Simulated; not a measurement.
The actinium ion Ac2+, 87 electrons, occupied as [Rn] 7s1. Method: scalar-relativistic Kohn-Sham, Slater X-alpha with alpha = 0.596, spin-polarised, spherical densities, point nucleus; open shells are filled with parallel spins first (spin-orbit coupling, left out, can overturn this in heavy ions); computed with a radial shooting solver on a logarithmic mesh with Libxc functionals.

Unscreened Slater integrals over Kohn-Sham orbitals (cm^-1). They are taken over the spin-up orbitals.

F0(7s,7s): 52146
F0(7s,6p): 62685
G1(7s,6p): 7118.9
F0(7s,6s): 64435
G0(7s,6s): 3090.8
F0(7s,5d): 67396
G2(7s,5d): 2831.6
F0(6p,6p): 100010
F2(6p,6p): 54618
F0(6p,6s): 109290
G1(6p,6s): 68140
F0(6p,5d): 122140
F2(6p,5d): 40711
G1(6p,5d): 12825
G3(6p,5d): 11983
F0(6s,6s): 123080
F0(6s,5d): 144790
G2(6s,5d): 26488
F0(5d,5d): 204200
F2(5d,5d): 108160
F4(5d,5d): 73395

Time and hardware: the calculation behind this took 0.46 s of wall time on one thread (processor not recorded).
